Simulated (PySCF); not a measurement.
Field gradients from PBE0/pcSseg-1 densities (PySCF, non-relativistic) at GFN2-xTB geometries, isolated species, one conformer each; χzz is the principal value of largest magnitude, with Q(14N) = 0.02044 b, Q(17O) = −0.0256 b. Where η is near 1, a small change in the tensor can flip the sign of χzz. GFN2-xTB bond lengths can be off by several hundredths of an ångström, more for odd bonds, and the gradients follow them. The small basis limits the accuracy of the gradients.

Question: These 14N couplings (χzz in MHz, η) are listed in rising order: (-6.308, 0.09); (-5.512, 0.02); (-4.965, 0.62); (-4.674, 0.28); (-4.476, 0.30); (-2.887, 0.17). Assign them to: the C=N nitrogen of `CC#C/C=N/[SiH3]`; N5 (nitrile nitrogen) in `[CH3:1][O:2][C@@H:3]([C:4]#[N:5])[Si@H:6]([NH2:7])[O:8][SiH3:9]`; the silicon-bound nitrogen of `C#C[Si@@H](N)C=C`; N7 (nitrogen bridging silicon atoms) in `[F:1][CH2:2][SiH2:3][NH:4][Si@H:5]([F:6])[N:7]([SiH3:8])[SiH3:9]`; the cyano nitrogen of `C/C=C/[SiH2]C#N`; the secondary amine nitrogen of `C#C[C@H]1NC[SiH2]1`.

Answer: -6.308 MHz, η 0.09: the secondary amine nitrogen of `C#C[C@H]1NC[SiH2]1`; -5.512 MHz, η 0.02: the cyano nitrogen of `C/C=C/[SiH2]C#N`; -4.965 MHz, η 0.62: the C=N nitrogen of `CC#C/C=N/[SiH3]`; -4.674 MHz, η 0.28: N5 (nitrile nitrogen) in `[CH3:1][O:2][C@@H:3]([C:4]#[N:5])[Si@H:6]([NH2:7])[O:8][SiH3:9]`; -4.476 MHz, η 0.30: the silicon-bound nitrogen of `C#C[Si@@H](N)C=C`; -2.887 MHz, η 0.17: N7 (nitrogen bridging silicon atoms) in `[F:1][CH2:2][SiH2:3][NH:4][Si@H:5]([F:6])[N:7]([SiH3:8])[SiH3:9]`.

Question: These 17O couplings (χzz in MHz, η) are listed in rising order: (8.722, 0.06); (11.81, 0.46); (12.53, 0.99). Assign them to: O4 (aldehyde oxygen) in `[CH3:1]/[C:2]([CH:3]=[O:4])=[N:5]\[NH:6][SiH2:7][O:8][SiH3:9]`; the amide oxygen of `CC(=O)N[Si@H]1CC=N1`; O2 (ether oxygen) in `[CH3:1][O:2][C@@H:3]([C:4]#[N:5])[Si@H:6]([NH2:7])[O:8][SiH3:9]`.

Answer: 8.722 MHz, η 0.06: the amide oxygen of `CC(=O)N[Si@H]1CC=N1`; 11.81 MHz, η 0.46: O4 (aldehyde oxygen) in `[CH3:1]/[C:2]([CH:3]=[O:4])=[N:5]\[NH:6][SiH2:7][O:8][SiH3:9]`; 12.53 MHz, η 0.99: O2 (ether oxygen) in `[CH3:1][O:2][C@@H:3]([C:4]#[N:5])[Si@H:6]([NH2:7])[O:8][SiH3:9]`.

All sites together:

| nucleus | site | Vzz (au) | η | χzz (MHz) |
| --- | --- | --- | --- | --- |
| 14N | the C=N nitrogen of CC#C/C=N/[SiH3] | -1.034 | 0.62 | -4.965 |
| 14N | N5 (nitrile nitrogen) in [CH3:1][O:2][C@@H:3]([C:4]#[N:5])[Si@H:6]([NH2:7])[O:8][SiH3:9] | -0.973 | 0.28 | -4.674 |
| 14N | the silicon-bound nitrogen of C#C[Si@@H](N)C=C | -0.932 | 0.30 | -4.476 |
| 14N | N7 (nitrogen bridging silicon atoms) in [F:1][CH2:2][SiH2:3][NH:4][Si@H:5]([F:6])[N:7]([SiH3:8])[SiH3:9] | -0.601 | 0.17 | -2.887 |
| 14N | the cyano nitrogen of C/C=C/[SiH2]C#N | -1.148 | 0.02 | -5.512 |
| 14N | the secondary amine nitrogen of C#C[C@H]1NC[SiH2]1 | -1.313 | 0.09 | -6.308 |
| 17O | O4 (aldehyde oxygen) in [CH3:1]/[C:2]([CH:3]=[O:4])=[N:5]\[NH:6][SiH2:7][O:8][SiH3:9] | -1.963 | 0.46 | 11.81 |
| 17O | the amide oxygen of CC(=O)N[Si@H]1CC=N1 | -1.450 | 0.06 | 8.722 |
| 17O | O2 (ether oxygen) in [CH3:1][O:2][C@@H:3]([C:4]#[N:5])[Si@H:6]([NH2:7])[O:8][SiH3:9] | -2.083 | 0.99 | 12.53 |

Timing: 8 timed runs behind this (PBE0/pcSseg-1 NMR shielding; inputs of 13 to 21 atoms) took 13 s to 1.9 min of wall time each (median 30 s), on one thread of Arm Neoverse N1 or Arm Neoverse V2. The hosts were shared, so the times are rough.
